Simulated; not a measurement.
The numbers below are computed, except where a source is named.
All-electron atom: Fm28+ in [Xe] 4f14 5d4. Code: a radial shooting solver on a logarithmic mesh with Libxc functionals. Model: scalar-relativistic Kohn-Sham, LDA (Slater exchange, VWN5 correlation), spin-polarised, spherical densities, finite nucleus; open shells are filled with parallel spins first (spin-orbit coupling, left out, can overturn this in heavy ions); Fermi nuclear charge, rms radius 5.89 fm (estimated from 0.836 A^(1/3) + 0.57 fm).

Radial electron density D(r) = 4 pi r^2 rho(r):

r (bohr)   D(r) (e/bohr)  spin D(r)
0.0006522          20.53  -0.000243
0.0008493          28.45  -0.000333
0.001106           38.90  -0.000449
0.00144            52.26  -0.000593
0.001875           68.71  -0.000761
0.002442           87.87  -0.000943
0.003179           108.5   -0.00112
0.00414            128.0   -0.00125
0.00539            142.7   -0.00130
0.007019           148.8   -0.00121
0.00914            144.7  -0.000759
0.0119             134.4    0.00104
0.0155             129.2    0.00821
0.02018            141.9     0.0340
0.02628            172.9      0.114
0.03421            199.4      0.320
0.04455            192.9      0.740
0.05801            164.7       1.34
0.07554            165.2       1.70
0.09836            193.8       1.16
0.1281             178.4     0.0768
0.1668             129.9      0.653
0.2172             133.8       2.92
0.2828             139.0       2.24
0.3682             86.46    -0.0358
0.4794             47.29       4.16
0.6243             32.61       9.02
0.8129             13.14       5.55
1.059              1.993       1.12
1.378            0.09022     0.0637
1.795          0.0009118   0.000762

D(r) has 4 maxima, at r = 0.00719, 0.0374, 0.106, 0.257 bohr, and minima at 0.0150, 0.0659, 0.185 bohr, inside which lie 1.81, 10.68, 30.21 electrons.

The run behind this needed 0.25 s of wall time on one thread (processor not recorded).
